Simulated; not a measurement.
One change: `[CH3][Al]([OH])[OH]` becomes `[CH3][Al]([CH3])[OH]`.

PBE0-D4/def2-TZVP geometries, multiplicity 1. Each molecule was computed in one conformer, which needn't be the lowest.

```tsv
property	`[CH3][Al]([OH])[OH]`
LUMO energy (PBE/def2-TZVPP) / eV	-0.93
HOMO–LUMO gap (PBE/def2-TZVPP) / eV	6.23
LUMO energy (ωB97M-V/def2-TZVPP) / eV	1.37
HOMO–LUMO gap (PBE0/def2-TZVPP) / eV	8.49
LUMO energy (PBE0/def2-TZVPP) / eV	-0.11
HOMO energy (PBE0/def2-TZVPP) / eV	-8.60
```

Task: Give the same properties after the change, and the shifts. (Estimate.)

Result: The calculation gave: 
| property | `[CH3][Al]([CH3])[OH]` | shift |
| --- | --- | --- |
| LUMO energy (PBE/def2-TZVPP) / eV | -0.69 | 0.24 |
| HOMO–LUMO gap (PBE/def2-TZVPP) / eV | 5.64 | -0.59 |
| LUMO energy (ωB97M-V/def2-TZVPP) / eV | 1.52 | 0.15 |
| HOMO–LUMO gap (PBE0/def2-TZVPP) / eV | 7.72 | -0.77 |
| LUMO energy (PBE0/def2-TZVPP) / eV | 0.09 | 0.20 |
| HOMO energy (PBE0/def2-TZVPP) / eV | -7.63 | 0.97 |

With PBE0 the HOMO rises by 0.97 eV and the LUMO rises by 0.20 eV, so the gap narrows by about 0.77 eV. PBE moves the HOMO by 0.83 eV and ωB97M-V by 1.04 eV.

Positive LUMOs are unbound, so they and the gaps depend on the basis.

Wall times of runs on species here (9 to 11 atoms): PBE0-D4/def2-TZVPP single point (2 runs), 1.5 to 6.5 s each; PBE0-D4/def2-TZVP vibrational analysis (2 runs), 60 s to 4.7 min each. They ran on 2 to 4 threads of Arm Neoverse V1 (where recorded). Some hosts were shared with other jobs. The program was a development build.
